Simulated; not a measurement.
Computed with an electronic-structure code on PBE0-D4/def2-TZVP structures; ΔE is electronic, products minus reactants. CCSD(T)/CBS is the MP2 limit (def2-TZVPP, def2-QZVPP) plus CCSD(T) − MP2 in def2-TZVPP, frozen cores. This one scheme is used for every species. DFT in def2-TZVPP. Scalar relativity is left out up to krypton.

Reaction (cleavage of the Zn–B bond): `C[BH][ZnH]` + `BS` → `B[S][ZnH]` + `BC`

```csv
level,ΔE (kJ/mol)
BHLYP-D4,-126.2
PBE,-110.0
```

Problem. What does CCSD(T)/CBS give? (Estimate.)

Solution. The calculation gave: -125.2 kJ/mol. The listed levels differ from it by -1.0, 15.2 kJ/mol.

Largest T1 diagnostic among the species: 0.017.

From PBE to PBE0 (25 % exact exchange), in def2-TZVPP and without D4, ΔE moves by −8.0 kJ/mol. In def2-TZVPP, CCSD(T) changes the Hartree–Fock value by +14.6 kJ/mol (the triples alone add +0.2 kJ/mol) and MP2 by +6.9 kJ/mol.

Wall-clock times of runs on species here: PBE0-D4/def2-TZVP vibrational analysis (4 runs), 8 s to 1.7 min each. They ran on 2 threads of AMD EPYC 7R13 or Arm Neoverse V1 (where recorded). Some shared hosts; development build.
